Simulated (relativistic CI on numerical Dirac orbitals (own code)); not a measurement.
Slater and spin-orbit integrals, No³³⁺

Method of calculation: Dirac-Coulomb-Breit CI, KLI orbitals optimised for each configuration, model QED (radiative potential, 1s self-energy scaled to tabulated hydrogen-like ionisation energies), unscaled Slater integrals (own radial code, finite nucleus).

Slater integrals F^k, G^k are unscaled and averaged over j, outside the closed core [Kr] 4d10 4f14; ζ comes from projecting the Hamiltonian with its Breit term on Σ l·s of the shell.

- 5s²5p⁶5d: ζ(5d) = 73949 cm⁻¹; <r>(5d) = 0.6119, <r^2>(5d) = 0.421 (bohr units).
- 5s²5p⁶5f: ζ(5f) = 12905 cm⁻¹; <r>(5f) = 0.6497, <r^2>(5f) = 0.4785 (bohr units).
- 5s²5p⁵5d²: ζ(5p) = 718450, F^2(5d,5d) = 169640, F^4(5d,5d) = 117670, F^2(5p,5d) = 174800, G^1(5p,5d) = 216140, G^3(5p,5d) = 138420, ζ(5d) = 74194 cm⁻¹; <r>(5p) = 0.5641, <r^2>(5p) = 0.3566, <r>(5d) = 0.6116, <r^2>(5d) = 0.4205 (bohr units).

**Question.** Give the Racah parameters of the d shell in 5s²5p⁵5d².

**Answer.** B = F²/49 − 5F⁴/441 = 2128 cm⁻¹ and C = 35F⁴/441 = 9339 cm⁻¹.

Averages of the first 10 configurations, taken without configuration mixing, which lowers the lowest level and can move excited configurations by several eV; other configurations of the list can lie among them:

```json
{"Configuration": "5s²5p⁶5d", "Parity": "even", "States": "10", "Average energy above the lowest level (eV)": "15.2"}
{"Configuration": "5s²5p⁶5f", "Parity": "odd", "States": "14", "Average energy above the lowest level (eV)": "199.7"}
{"Configuration": "5s²5p⁵5d²", "Parity": "odd", "States": "270", "Average energy above the lowest level (eV)": "209.6"}
{"Configuration": "5s²5p⁶5g", "Parity": "even", "States": "18", "Average energy above the lowest level (eV)": "362.7"}
{"Configuration": "5s²5p⁶6s", "Parity": "even", "States": "2", "Average energy above the lowest level (eV)": "237.0"}
{"Configuration": "5s5p⁶5d²", "Parity": "even", "States": "90", "Average energy above the lowest level (eV)": "395.9"}
{"Configuration": "5s²5p⁵5d5f", "Parity": "even", "States": "840", "Average energy above the lowest level (eV)": "392.5"}
{"Configuration": "5s²5p⁶6p", "Parity": "odd", "States": "6", "Average energy above the lowest level (eV)": "318.4"}
{"Configuration": "5s²5p⁵5d5g", "Parity": "odd", "States": "1080", "Average energy above the lowest level (eV)": "555.7"}
{"Configuration": "5s5p⁶5d5f", "Parity": "odd", "States": "280", "Average energy above the lowest level (eV)": "579.3"}
```

The calculation behind this took 3.2 s (wall time) on one thread of Arm Neoverse N1. The host was shared, so the time is rough.
